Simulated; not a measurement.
**Reading a saddle point**

A first-order saddle point of C$_{4}$H$_{12}$S$_{2}$Zn$_{2}$, closed shell, PBE0-D4/def2-TZVP, with one imaginary mode of 1106i cm⁻¹:

```csv
atom,x (Å),y (Å),z (Å)
Zn1,-0.3300,0.6575,0.6495
C2,-0.4480,1.9220,-1.0500
C3,-0.6413,1.0807,-2.3040
C4,-1.2036,-0.4458,2.0096
C5,-0.2302,-1.2579,2.8556
H6,0.9028,1.4500,-0.4332
S7,2.1827,0.7884,0.2659
Zn8,2.3552,-0.8430,-1.1196
S9,2.5437,-2.4581,-2.5510
H10,0.1777,2.7968,-1.2578
H11,-1.3998,2.3519,-0.7107
H12,0.2920,0.5927,-2.6101
H13,-1.3785,0.2863,-2.1566
H14,-0.9755,1.6747,-3.1599
H15,-1.8053,0.2154,2.6417
H16,-1.9178,-1.1031,1.5025
H17,0.4762,-0.6167,3.3881
H18,-0.7512,-1.8629,3.6062
H19,0.3683,-1.9421,2.2480
H20,1.7828,-3.2869,-1.8146
```

Program: an electronic-structure code. Basis: def2-TZVPP and def2-QZVPP. Cores are frozen in the correlated methods. The 3s and 3p shells of Cu and Zn are frozen; filled d shells are correlated. Extrapolation: Hartree–Fock as exp(−7.88 √X), correlation as X^−2.97.

Question: Which contacts change along the imaginary mode, and what lies on either side? (A judgement: the text doesn't fix the answer.)

Answer: Computed: The step is C₄H₁₀Zn ([CH3][CH2][Zn][CH2][CH3]) + ZnH₂S₂ ([SH][Zn][SH]) → C₂H₆S₂Zn₂ ([CH3][CH2][Zn][S][Zn][SH]) + C₂H₆ (CC), with the molecules in contact on both sides. Shortening one way: Zn1–S7, C2–H6; lengthening the same way: Zn1–C2, H6–S7.
| pair | one side (Å) | saddle (Å) | other side (Å) |
| --- | --- | --- | --- |
| Zn1–S7 | 2.95 | 2.55 | 2.17 |
| C2–H6 | 3.40 | 1.56 | 1.09 |
| Zn1–C2 | 1.97 | 2.12 | 3.49 |
| H6–S7 | 1.34 | 1.60 | 3.35 |

Question: Which side is lower, and how far does the saddle lie above each? (An estimate is asked for; the value comes from the calculation.)

Answer: The calculation gives: The side with Zn1–S7, C2–H6 short is lower by 141.6 kJ/mol; the saddle lies 221.3 kJ/mol above it and 79.7 kJ/mol above the other (CCSD(T) at an estimated basis limit (MP2 extrapolated from triple and quadruple zeta, plus CCSD(T) − MP2 in triple zeta); electronic energies).

The T1 diagnostic stays at or below 0.014.

Exchanges of this kind with a chalcogen hydride build sulfide and selenide films. Here a small cluster stands in for the surface site.

Labels in which every atom is bracketed show which atoms are joined, not bond orders.

For scale, one of the runs: CCSD(T)/def2-TZVPP, 504 basis functions, launched by `dft run in.yaml --threads 4 --pin off --events-out ev --progress --plain --max-ram 66560MiB --backend cuda --devices 0, --max-vram 37GiB`. Hardware: 4 CPU threads of an AMD EPYC 7R13 and a share of one NVIDIA H100, shared host. Wall time 2.1 min; peak host memory 2.5 GiB.
